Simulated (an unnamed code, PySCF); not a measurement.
Gas-phase reaction (SMILES): BN (BNH4) + O (H2O) -> BO (H3BO) + N (NH3); water cleaves one B-N bond, a model of a ligand-exchange step.

Each molecule is optimised on its own at B3LYP-D3(BJ)/def2-TZVP (unnamed code), one conformer each, not searched for the lowest. Cores are frozen in the correlated levels unless marked. No spin-orbit coupling. No relativistic terms. Basis-set limits of correlation are two-point, X^-3; Hartree-Fock from the larger set. Thermal terms are rigid-rotor harmonic-oscillator values from B3LYP-D3(BJ) frequencies (unnamed code or PySCF) at 298.15 K and 1 atm. 1 Eh = 627.5095 kcal/mol.

```json
[
 {"species": "BN (BNH4)", "E, CCSD(T)/CBS(def2-TZVPPD,def2-QZVPPD) (unnamed code) (Eh)": "-81.92877", "E, B3LYP-D3(BJ)/def2-TZVPD (unnamed code + dftd3) (Eh)": "-82.08579", "H - E (Eh)": "0.05211", "G - E (Eh)": "0.02622"},
 {"species": "O (H2O)", "E, CCSD(T)/CBS(def2-TZVPPD,def2-QZVPPD) (unnamed code) (Eh)": "-76.37558", "E, B3LYP-D3(BJ)/def2-TZVPD (unnamed code + dftd3) (Eh)": "-76.46738", "H - E (Eh)": "0.02495", "G - E (Eh)": "0.00353"},
 {"species": "BO (H3BO)", "E, CCSD(T)/CBS(def2-TZVPPD,def2-QZVPPD) (unnamed code) (Eh)": "-101.79843", "E, B3LYP-D3(BJ)/def2-TZVPD (unnamed code + dftd3) (Eh)": "-101.96285", "H - E (Eh)": "0.03929", "G - E (Eh)": "0.01314"},
 {"species": "N (NH3)", "E, CCSD(T)/CBS(def2-TZVPPD,def2-QZVPPD) (unnamed code) (Eh)": "-56.50452", "E, B3LYP-D3(BJ)/def2-TZVPD (unnamed code + dftd3) (Eh)": "-56.58902", "H - E (Eh)": "0.03799", "G - E (Eh)": "0.01614"}
]
```

Question: Work out ΔE and ΔH, ΔG, ΔS and the equilibrium constant at 298.15 K at the first level, then ΔH at the second.

Answer: 
1. ΔE = [(-101.79843) + (-56.50452)] - [(-81.92877) + (-76.37558)] = 0.00140 Eh = 0.9 kcal/mol at CCSD(T)/CBS(def2-TZVPPD,def2-QZVPPD).
2. The terms H - E add up to 0.00022 Eh, so ΔH = (0.00140 + (0.00022))×627.5095 = 1.0 kcal/mol.
3. The terms G - E add up to -0.00047 Eh, so ΔG = 0.6 kcal/mol, and ΔS = (0.00022 - (-0.00047))×627509.5/298.15 = 1.5 cal/(mol K).
4. log10 K = -ΔG/(RT ln 10) = -0.4, with RT ln 10 = 1.3642 kcal/mol.
5. At B3LYP-D3(BJ)/def2-TZVPD the same steps give ΔE = 0.8 and ΔH = 1.0 kcal/mol, within 0.1 kcal/mol of the first level.
6. With ΔG under 1 kcal/mol in size, these levels don't settle on which side the equilibrium lies.
7. These values are not checked against measurement here, since the tables used lack a sound gas-phase enthalpy of formation for at least one species.
